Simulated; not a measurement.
Reactions of F2H5NSi2 (`N[SiH](F)[SiH2]F`).

Computed with an electronic-structure code on PBE0-D4/def2-TZVP structures; ΔE is electronic, products minus reactants. CCSD(T)/CBS adds triple-zeta CCSD(T) − MP2 to the extrapolated MP2 energy (def2 sets, frozen cores). This one scheme is used for every species. Functionals use def2-TZVPP. Each species was taken in one conformer, which may not be the lowest.

```csv
reaction,CCSD(T)/CBS(def2) (kcal/mol)
`N[SiH](F)[SiH2]F` + HCl → `N[SiH](F)Cl` + `F[SiH3]`,?
`N[SiH](F)[SiH2]F` + H₂O → `O[SiH](F)[SiH2]F` + NH₃,-8.4
`N[SiH](F)[SiH2]F` + `N[SiH3]` → `F[SiH2]N[SiH3]` + `N[SiH2]F`,-24.8
`N[SiH](F)[SiH2]F` + H₂S → `F[SiH2][SiH](F)S` + NH₃,0.0
`N[SiH](F)[SiH2]F` + `CO[SiH](O)F` → `CO[SiH](F)O[SiH2]F` + `N[SiH2]F`,-35.9
`N[SiH](F)[SiH2]F` + `N[SiH](O)O` → `N[Si@H](F)O[Si@@H](N)O` + `F[SiH3]`,-37.9
`N[SiH](F)[SiH2]F` → `N[SiH](F)F` + `[SiH2]`,44.5
`N[SiH](F)[SiH2]F` + `N[SiH](O)F` → `N[Si@@H](F)O[Si@@H](N)F` + `F[SiH3]`,-36.5
`N[SiH](F)[SiH2]F` + H₂S → `N[SiH](F)S` + `F[SiH3]`,?
`N[SiH](F)[SiH2]F` + BH₃ → `B[SiH](N)[SiH2]F` + H–F,?
```

Problem. Fill in the missing values. (Estimate.)

Solution. Computed: `N[SiH](F)[SiH2]F` + HCl → `N[SiH](F)Cl` + `F[SiH3]`: -30.2 kcal/mol; `N[SiH](F)[SiH2]F` + H₂S → `N[SiH](F)S` + `F[SiH3]`: -20.7 kcal/mol; `N[SiH](F)[SiH2]F` + BH₃ → `B[SiH](N)[SiH2]F` + H–F: +38.5 kcal/mol.

Largest T1 diagnostic: 0.014, for `[SiH2]`.

Wall-clock times of runs on species here: PBE0-D4/def2-TZVP vibrational analysis (19 runs), 0.8 s to 2.3 min each. They ran on 2 to 4 threads of various AMD EPYC and Arm Neoverse processors (where recorded), plus one NVIDIA H100 GPU for one of the runs. Some shared hosts and GPUs; development build.
